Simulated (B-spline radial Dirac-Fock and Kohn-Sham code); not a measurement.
## Subshell cross sections of Mo⁺, photon energy 195 eV

System: Mo⁺, configuration [Kr] 4d5.

Method: independent-particle photoionisation in a Dirac-Hartree-Slater potential with a Latter tail, all multipoles, thresholds from Dirac-Fock ΔSCF. Computed with a radial atomic solver. The asymmetry parameter β is from the dipole term alone. Kinetic energies are from the vacuum level. Open shells are spread statistically over j, without multiplet splitting.

```
  subshell  electrons  binding (eV)  kinetic (eV)  σ (kb)     β
   N1 (4s)          2         82.94         112.1     142  1.99
N2 (4p1/2)          2         54.11         140.9    97.3  0.85
N3 (4p3/2)          4         51.66         143.3     223  0.88
N4 (4d3/2)          2         13.83         181.2    98.3  0.63
N5 (4d5/2)          3         13.62         181.4     148  0.68
```

Branching ratios of the spin-orbit partners (statistical value in brackets): 4p 2.29 (2.00), 4d 1.50 (1.50).

At such low photon energies correlation between channels can change these cross sections by tens of per cent.

Run: 6.8 s of CPU time on 1 thread of Intel(R) Xeon(R) Platinum 8259CL CPU @ 2.50GHz (shared host), peak memory 0.38 GiB.
